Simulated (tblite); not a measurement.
Species: C₇H₉NO (charge +1 and doublet state).
Z-matrix (Å and degrees, GFN2-xTB geometry), rows numbered from 1:
```
O 
C   1  1.1896
N   2  1.4062  1  122.01
C   3  1.3495  2  122.14  1     0.74
C   4  1.5219  3  136.55  2   178.73
C   5  1.5440  4   88.43  3   129.44
C   6  1.5130  5   87.90  4    24.24
C   7  1.4695  4   62.28  3   116.69
C   8  1.5132  4   87.27  7  -111.88
H   2  1.0958  1  126.25  3   179.88
H   3  1.0159  2  119.43  1  -179.71
H   5  1.0819  4  125.68  3     0.38
H   6  1.0866  5  113.84  4   -90.08
H   6  1.0912  5  115.09  4   141.26
H   7  1.0777  4  124.03  8  -112.86
H   8  1.0777  4  124.09  7   112.80
H   9  1.0866  5  113.79  4    89.80
H   9  1.0911  5  115.04  4  -141.51
```

All values are computed: GFN2-xTB (tblite) harmonic vibrations without scaling, gas phase. Against measured fundamentals such values can be off by several per cent, at times by over 20. One conformer, not necessarily the lowest. Open shells enter through the occupations alone, without spin polarisation, and single modes of such species can be off by tens of per cent.

Harmonic wavenumbers (cm⁻¹): 64.0, 145.0, 152.2, 267.1, 310.6, 426.2, 433.4, 506.7, 595.8, 620.9, 706.4, 745.6, 796.6, 873.7, 896.2, 899.1, 918.0, 941.1, 986.9, 990.1, 991.4, 1007.4, 1034.7, 1051.5, 1061.2, 1067.1, 1099.3, 1154.0, 1154.9, 1186.9, 1213.2, 1249.8, 1253.0, 1309.6, 1348.3, 1428.6, 1437.1, 1497.4, 1761.2, 2905.1, 2976.2, 2977.2, 3044.2, 3045.5, 3076.4, 3108.1, 3117.1, 3347.1.

A = 3712, B = 1323, C = 1291 MHz; mass 123.068 u (most abundant isotopes); point group Cs, symmetry number 1; spin multiplicity 2.

Question: Zero-point energy?

Answer: ½Σν̃ = 31590 cm⁻¹ = 90.32 kcal/mol.

Question: Entropy at 400 K, 1 bar (ideal gas, RRHO, classical rotation)?

Answer: Translation 41.82, rotation 29.19, vibration 27.34, spin (R ln 2) 1.38: S = 99.7 cal/(mol K).

Question: And Cp and H(400 K) − H(0)?

Answer: Cp = 43.90 cal/(mol K), of which vibrations give 35.95 (their classical limit is 48 R = 95.4); H(400 K) − H(0) = 9.45 kcal/mol without the zero-point energy, 6.27 from vibrations.

Question: Blend soft modes into free rotors: weight 1/[1 + (100 cm⁻¹/ν̃)⁴] for the oscillator and the rest for a rotor with moment μB/(μ + B), μ = h/(8π²ν), B = 10⁻⁴⁴ kg m². What vibrational entropy results?

Answer: 26.05 cal/(mol K) in place of 27.34, which changes −T·S at 400 K by +0.52 kcal/mol.

Question: What must be added to the electronic energy to get the Gibbs energy at 400 K and 1 bar?

Answer: ZPE + [H(400 K) − H(0)] − T·S = 90.32 + 9.45 − 39.90 = 59.87 kcal/mol.

Hindered rotation and anharmonicity are outside this model. Other conformers, if any are populated, would add a mixing term that is left out.

The GFN2-xTB harmonic vibrations run behind this (18 atoms in its input) took 0.63 s of wall time on one thread of Arm Neoverse V1. The host was shared with other jobs, which can slow a run.
